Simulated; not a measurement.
The numbers below are computed, except where a source is named.
Task: Valence configurations of Bk3+ (all share [Rn]). Level of theory: Dirac Kohn-Sham, LDA (Slater exchange, Perdew-Wang correlation), spin-unpolarised, spherical densities, finite nucleus; open shells are shared between the two j in proportion to 2j + 1; Fermi nuclear charge, rms radius 5.82 fm (estimated from 0.836 A^(1/3) + 0.57 fm) (a radial shooting solver on a logarithmic mesh with Libxc functionals). Order these by energy: 5f6 6d1 7s1; 5f7 7s1; 5f7.5 7p0.5; 5f6 6d1 7p1; 5f5 6d1 7s2; 5f7 6d1; 5f7.5 6d0.5; 5f8; 5f6 7p2; 5f7 7p1.

Result: From the lowest, in eV above it: 5f8 0.000; 5f7.5 6d0.5 4.488; 5f7.5 7p0.5 7.945; 5f7 6d1 9.658; 5f7 7s1 10.069; 5f7 7p1 17.176; 5f6 6d1 7s1 23.207; 5f6 6d1 7p1 30.625; 5f6 7p2 40.040; 5f5 6d1 7s2 41.609. NIST lists [Rn] 5f8 as the ground configuration; this level of theory agrees among the configurations tried. The energies are those of spherical spin-averaged densities, not of single terms.

Timing: 10 timed runs behind this took 0.25 to 0.29 s of wall time each (median 0.28 s), on one thread (processor not recorded).
